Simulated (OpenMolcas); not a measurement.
Worked example: vertical ionisation energy of C8H18S (diisobutyl sulfide)

The species is C8H18S (27 atoms), meant as a singlet with charge 0. SMILES: `CC(C)CSCC(C)C`. Geometry: relaxed at GFN2-xTB. This is one conformer, not always the lowest.

Both states at this one shape; open shells run unrestricted unless said. 1 Eh = 27.2114 eV.

| level | program | singlet C8H18S (Eh) | doublet C8H18S+ (Eh) | HOMO of the first (eV) |
| --- | --- | --- | --- | --- |
| HF/STO-3G | OpenMolcas | -702.954769 | -702.775769 | -6.43 |
| HF/6-31G | OpenMolcas | -710.774782 | -710.505927 | -8.97 |
| HF/6-31G** (RICD fitting, spherical functions) | OpenMolcas | -710.963830 | -710.701160 | -8.88 |

Q: Work out the vertical ionisation energy at each level.

A: 
1. HF/STO-3G: -702.775769 − (-702.954769) = 0.179000 Eh = 4.87 eV; −ε(HOMO) = 6.43 eV.
2. HF/6-31G: -710.505927 − (-710.774782) = 0.268855 Eh = 7.32 eV; −ε(HOMO) = 8.97 eV.
3. HF/6-31G** (RICD fitting, spherical functions): -710.701160 − (-710.963830) = 0.262670 Eh = 7.15 eV; −ε(HOMO) = 8.88 eV.

No measured value is set beside it here; the levels span 4.87 to 7.32 eV. In Hartree–Fock, −ε(HOMO) (Koopmans) exceeds the difference of totals by the orbital relaxation of the ion. Minimal sets are far from the basis-set limit.

Run times: 6 timed runs behind this (inputs of 27 atoms) took 2.9 s to 2 min of wall time each (median 17 s), on one thread of Arm Neoverse V2. Launch command of the longest: `pymolcas job.inp > job.log`. The hosts were shared with other jobs, which can slow a run.
